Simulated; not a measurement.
Species: Ra. Configuration: [Rn] 7s2.

Calculated with a radial shooting solver on a logarithmic mesh with Libxc functionals: non-relativistic Kohn-Sham, exchange-only LDA, spin-polarised, spherical densities, point nucleus; relativity is left out, which matters for an element this heavy.

Energy parts (eV):
| part | energy |
|---|---|
| total | -628024.39 |
| kinetic | 628024.39 |
| electron-nucleus | -1491564.65 |
| Hartree | 246029.41 |
| exchange | -10513.55 |

Orbitals (lengths in bohr, moments of r in powers of bohr; r(90%) holds 90 % of the orbital's charge):
1s: occ. 2; eigenvalue (eV) -91501.74; <r^2> 0.0003951; <r^4> 3.929e-07; <1/r> 87.40; r(90%) 0.0306
2s: occ. 2; eigenvalue (eV) -15701.34; <r^2> 0.006089; <r^4> 0.00006198; <1/r> 20.68; r(90%) 0.110
2p: occ. 6; eigenvalue (eV) -15168.27; <r^2> 0.004475; <r^4> 0.00003850; <1/r> 20.73; r(90%) 0.0981
3s: occ. 2; eigenvalue (eV) -3879.174; <r^2> 0.03699; <r^4> 0.002027; <1/r> 8.103; r(90%) 0.262
3p: occ. 6; eigenvalue (eV) -3620.396; <r^2> 0.03382; <r^4> 0.001767; <1/r> 8.067; r(90%) 0.254
3d: occ. 10; eigenvalue (eV) -3135.542; <r^2> 0.02571; <r^4> 0.001141; <1/r> 8.014; r(90%) 0.229
4s: occ. 2; eigenvalue (eV) -937.6445; <r^2> 0.1697; <r^4> 0.04101; <1/r> 3.628; r(90%) 0.554
4p: occ. 6; eigenvalue (eV) -820.5158; <r^2> 0.1713; <r^4> 0.04271; <1/r> 3.550; r(90%) 0.560
4d: occ. 10; eigenvalue (eV) -602.4726; <r^2> 0.1727; <r^4> 0.04598; <1/r> 3.392; r(90%) 0.573
4f: occ. 14; eigenvalue (eV) -302.4223; <r^2> 0.1703; <r^4> 0.05250; <1/r> 3.131; r(90%) 0.592
5s: occ. 2; eigenvalue (eV) -192.7109; <r^2> 0.7526; <r^4> 0.7979; <1/r> 1.642; r(90%) 1.16
5p: occ. 6; eigenvalue (eV) -149.4103; <r^2> 0.8356; <r^4> 1.004; <1/r> 1.548; r(90%) 1.23
5d: occ. 10; eigenvalue (eV) -75.2474; <r^2> 1.106; <r^4> 1.874; <1/r> 1.332; r(90%) 1.44
6s: occ. 2; eigenvalue (eV) -27.3982; <r^2> 3.956; <r^4> 22.74; <1/r> 0.6838; r(90%) 2.68
6p: occ. 6; eigenvalue (eV) -16.1175; <r^2> 5.231; <r^4> 41.58; <1/r> 0.5939; r(90%) 3.12
7s: occ. 2; eigenvalue (eV) -2.3618; <r^2> 32.11; <r^4> 1605; <1/r> 0.2331; r(90%) 7.82

The highest occupied level is 7s at -2.362 eV. Virial ratio -V/T = 2.00000. Summed over all electrons, <r^2> = 127.2 bohr^2, which gives a Langevin (diamagnetic) susceptibility term of -101 x 10^-6 cm^3/mol.

Time and hardware: the calculation behind this needed 0.31 s of wall time on one thread (processor not recorded).
